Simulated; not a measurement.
Atomisation energy of compounds of Se, in kcal/mol, species as SMILES. Set-up: 6-31G* and kin with 6d, 5d where marked; no spin-orbit coupling; UHF or UKS for open shells; atomisation electronic, to ground-state atoms; no dispersion term unless named; non-relativistic. First-principles rows: single points at B3LYP-D3(BJ) geometries.

wB97M-V/def2-TZVPD is a level with limits of its own, not a measurement.

The rows were drawn at random among computed neutral closed-shell members with both values; the withheld row is one of them. Species whose geometry shows other bonds than their SMILES are left out. No case is left out for the size of its miss. Left out are saddle points of the reference geometry, anions that the best level run finds unbound, excited spin states, species near biochemistry, 298 K rows of species without real B3LYP wavenumbers, cases with under five habitual levels, runs that failed or that the program found above a lower state of the same kind, table entries that another table contradicts, and a share of species set aside by lot. Sets whose x spans too little, or whose line has r² under 0.6, are not shown. A multiple bond counts once.

| species | bonds (x) | PBE/6-31G* | wB97M-V/def2-TZVPD | second minus first (y) |
|---|---|---|---|---|
| C(O)CCC[SeH] [4-selanylbutan-1-ol] | 15 | 1460.9 | 1437.1 | -23.8 |
| [SeH]C1CCCC1 [cyclopentaneselenol] | 16 | 1534.5 | 1505.1 | -29.4 |
| CCC([SeH])[SeH] | 12 | 1100.0 | 1082.3 | -17.7 |
| [Se](C)C([Se]C)C | 15 | 1402.7 | 1377.8 | -24.9 |
| C([Se]C)CCC [1-methylselanylbutane] | 17 | 1661.4 | 1633.6 | -27.8 |
| [Se](C=C)C(C)C [2-ethenylselanylpropane] | 15 | 1517.9 | 1488.3 | -29.6 |

Problem. Fit the last column to a straight line in the number of bonds, and use it to estimate the value at wB97M-V/def2-TZVPD for C=C(C)C[SeH], which has 12 bonds and 1219.3 kcal/mol at PBE/6-31G*.

Solution. Means: x 15.000, y -25.533. Sums about the means: Sxx 14, Sxy -31.9. Slope b = Sxy/Sxx = -2.279, intercept a = mean y - b·mean x = 8.65; the rows scatter about the line by 2.19 (root mean square), r² = 0.72. A constant correction, the mean of y, would give 1193.8 kcal/mol. Correction a + b·12 = -18.70 kcal/mol. Prediction for C=C(C)C[SeH]: 1200.6 kcal/mol. The value at wB97M-V/def2-TZVPD is 1196.3 kcal/mol, so the fit misses by +4.3 kcal/mol, against +23.0 kcal/mol without it. The fit is meant for species like these alone.
